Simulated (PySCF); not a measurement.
Level of theory: PBE-D3(BJ)/def2-TZVP // B3LYP-D3(BJ)/def2-SVP (PySCF). All species are isolated molecules in the gas phase. Excitations are Tamm–Dancoff values on a coarser integration grid. The basis has no diffuse functions, so Rydberg states are missing or too high.

Reference species (SMILES): `c12-c(ccc1)cc(C#N)ccc2` (neutral, multiplicity 1).

```json
{
 "S1–T1 gap (TDA)": "0.43 eV",
 "S1 excitation (TDA)": "2.35 eV"
}
```

Changed species: `N#Cc1ccc2cccccc1-2`.

**Question.** What does the change do to the S1–T1 gap (TDA) and S1 excitation (TDA)?

**Answer.** the S1–T1 gap (TDA) drops by 0.06 eV, to 0.37 eV; the S1 excitation (TDA) decreases by 0.06 eV, to 2.29 eV.
